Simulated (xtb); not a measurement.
xtb input (GFN1-xTB):

```bash
xtb mol.xyz --gfn 1 --opt tight --chrg 0 --uhf 1
```
mol.xyz:
```
2

Pb    -0.00000000    -0.00000000    -1.11148383
I      0.00000000     0.00000000     1.71965423
```

End of the output:

```
         :::::::::::::::::::::::::::::::::::::::::::::::::::::
         ::                     SUMMARY                     ::
         :::::::::::::::::::::::::::::::::::::::::::::::::::::
         :: total energy              -5.560371436973 Eh    ::
         :: gradient norm              0.000028874236 Eh/a0 ::
         :: HOMO-LUMO gap              0.000000000000 eV    ::
         ::.................................................::
         :: SCC energy                -5.564480571536 Eh    ::
         :: -> electrostatic           0.013055719060 Eh    ::
         :: repulsion energy           0.004604946838 Eh    ::
         :: dispersion energy         -0.000495812276 Eh    ::
         :: halogen bond corr.         0.000000000000 Eh    ::
         :: add. restraining           0.000000000000 Eh    ::
         :: total charge               0.000000000000 e     ::
         :::::::::::::::::::::::::::::::::::::::::::::::::::::

           -------------------------------------------------
          |                Property Printout                |
           -------------------------------------------------

    * Orbital Energies and Occupations

         #    Occupation            Energy/Eh            Energy/eV
      -------------------------------------------------------------
         1        2.0000           -0.7938125             -21.6007
         2        2.0000           -0.6010070             -16.3542
         3        2.0000           -0.3607584              -9.8167
         4        2.0000           -0.3459641              -9.4142
         5        2.0000           -0.3459641              -9.4142
         6        0.5000           -0.2265117              -6.1637 (HOMO)
         7        0.5000           -0.2265117              -6.1637 (LUMO)
         8                         -0.1056028              -2.8736
         9                          0.0040102               0.1091
        10                          0.0040102               0.1091
        11                          0.0278748               0.7585
        12                          0.0278748               0.7585
        13                          0.1773219               4.8252
      -------------------------------------------------------------
                  HL-Gap            0.0000000 Eh            0.0000 eV
             Fermi-level           -0.2563748 Eh           -6.9763 eV

  Mulliken/CM5 charges         n(s)   n(p)   n(d)
     1Pb    0.24224  0.23695   1.979  1.779  0.000
     2I    -0.24224 -0.23695   1.998  5.228  0.016

Wiberg/Mayer (AO) data.
largest (>0.10) Wiberg bond orders for each atom

 ---------------------------------------------------------------------------
     #   Z sym  total        # sym  WBO       # sym  WBO       # sym  WBO
 ---------------------------------------------------------------------------
     1  82 Pb   1.165 --     2 I    1.165
     2  53 I    1.165 --     1 Pb   1.165
 ---------------------------------------------------------------------------

Topologies differ in total number of bonds
Writing topology from bond orders to xtbtopo.mol

 dipole moment from electron density (au)
     X       Y       Z
   0.0000   0.0000  -1.5464  total (Debye):    3.931

           -------------------------------------------------
          |                Geometry Summary                 |
           -------------------------------------------------

      molecular mass/u    :      334.1213800
   center of mass at/Å    :        0.0000000       0.0000000      -0.0372769
  moments of inertia/u·Å² :        0.0000000E+00   0.6349381E+03   0.6349381E+03
rotational constants/cm⁻¹ :             Infinity   0.2655004E-01   0.2655004E-01

optimized geometry written to: xtbopt.xyz

           -------------------------------------------------
          | TOTAL ENERGY               -5.560371436973 Eh   |
          | GRADIENT NORM               0.000028874236 Eh/α |
          | HOMO-LUMO GAP               0.000000000000 eV   |
           -------------------------------------------------

------------------------------------------------------------------------
Note: The following floating-point exceptions are signalling: IEEE_DIVIDE_BY_ZERO IEEE_UNDERFLOW_FLAG IEEE_DENORMAL
normal termination of xtb
------------------------------------------------------------------------
 total:
 SCF:
 ANC optimizer:
```
